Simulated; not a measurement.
C$_{2}$H$_{7}$FOSi, SMILES `C[SiH](O)CF` at its PBE0-D4/def2-TZVP geometry, where that method's forces vanish. Charge 0, multiplicity 1.

```xyz
12

C     1.5008   -0.3494    0.4954
Si   -0.0497    0.6415    0.2208
O    -1.0070    0.6954    1.5620
C    -1.0211   -0.1111   -1.2188
F    -1.3653   -1.4285   -0.8860
H     2.0510    0.0201    1.3636
H     1.2647   -1.4038    0.6610
H     2.1586   -0.2870   -0.3759
H     0.2565    2.0572   -0.1100
H    -1.3966   -0.1304    1.8535
H    -0.4428   -0.1391   -2.1490
H    -1.9491    0.4352   -1.4168
```

Q: What forces (eV/Å) does PBE-D4/def2-TZVPP give on these atoms? (Estimate.)

A: the program gave:
```
C1  -0.001  0.019 -0.007
Si2  0.178 -0.003 -0.258
O3  -0.123  0.423  0.299
C4   0.123  0.350 -0.057
F5  -0.160 -0.614  0.159
H6   0.111  0.061  0.161
H7  -0.040 -0.199  0.030
H8   0.134  0.006 -0.161
H9   0.031  0.168 -0.023
H10 -0.183 -0.377  0.141
H11  0.127  0.021 -0.224
H12 -0.197  0.145 -0.060
```

Wall-clock times of runs on this molecule (12 atoms): PBE-D4/def2-TZVPP single point, 2.9 s; PBE0-D4/def2-TZVP vibrational analysis, 2.9 min. They ran on 4 threads of Intel Xeon Platinum 8259CL. The hosts were shared, and the program was a development build.
